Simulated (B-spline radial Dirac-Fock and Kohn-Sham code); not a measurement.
**Ionisation of each subshell: Cm³⁺**

System: Cm³⁺, configuration [Rn] 5f5 7s2 (not the ground configuration); nuclear rms radius 5.8153 fm (A = 247).

Model: Dirac-Fock energy differences between relaxed states, corrected for Breit and QED terms. Program: a B-spline atomic structure program. Electron correlation is not included. Energies are counted from the vacuum level.

All terms are in eV, carry their sign (relaxation lowers the binding energy) and add up to the binding energy; ⟨r⟩ is the mean radius of the orbital in the initial state.

```
subshell  −ε (Koopmans)  relaxation    Breit  self-energy  vacuum polarisation  binding energy  ⟨r⟩ (bohr)
      1s       129244.9     -108.14  -557.48      -406.73               108.30        128280.9       0.013
      2s        24770.2      -64.44   -70.71       -68.47                17.71         24584.2       0.053
   2p1/2        23897.0      -70.62  -117.13        -7.45                 2.42         23704.2       0.043
   2p3/2        19152.9      -63.63   -60.33        -6.33                -0.52         19022.1       0.053
      3s         6461.2      -36.45   -14.20       -16.08                 4.17          6398.7       0.138
   3p1/2         6063.5      -38.18   -23.93        -2.16                 0.63          5999.9       0.129
   3p3/2         4947.6      -34.33   -11.47        -1.69                -0.17          4900.0       0.148
   3d3/2         4327.8      -38.23   -10.34         1.01                -0.19          4280.1       0.128
   3d5/2         4108.6      -36.99    -6.82         0.47                -0.18          4065.1       0.134
      4s         1768.1      -17.01    -3.30        -4.32                 1.13          1744.6       0.298
   4p1/2         1585.1      -17.24    -5.71        -0.48                 0.16          1561.8       0.296
   4p3/2         1284.3      -15.24    -2.31        -0.36                -0.06          1266.3       0.332
   4d3/2          994.2      -15.62    -1.75         0.33                -0.06           977.1       0.328
   4d5/2          939.4      -15.04    -0.89         0.19                -0.06           923.6       0.338
   4f5/2          556.9      -16.07    -0.04         0.30                -0.05           541.0       0.324
   4f7/2          542.3      -15.76     0.34         0.25                -0.05           527.0       0.330
      5s          450.0       -6.81    -0.73        -1.08                 0.29           441.7       0.617
   5p1/2          374.0       -6.56    -1.25        -0.07                 0.03           366.2       0.639
   5p3/2          299.3       -5.56    -0.40        -0.04                -0.03           293.3       0.713
   5d3/2          184.4       -4.89    -0.20         0.11                -0.02           179.4       0.787
   5d5/2          172.9       -4.61    -0.02         0.08                -0.02           168.3       0.813
      5f          51.53       -2.75     0.14         0.07                -0.01           48.97       1.114
      6s          103.2       -1.54    -0.14        -0.22                 0.06           101.4       1.322
   6p1/2          76.76       -1.42    -0.22         0.01                 0.00           75.13       1.442
   6p3/2          61.94       -1.02    -0.05         0.01                -0.01           60.87       1.642
      7s          28.92       -0.14    -0.02        -0.04                 0.01           28.72       2.990
```

For the deepest level, K (1s), the Breit terms make up -0.435 % of the binding energy, QED -0.233 % and orbital relaxation -0.084 %.

Values without a named source are computed, but for edge energies of neutral atoms, which are taken from tables.
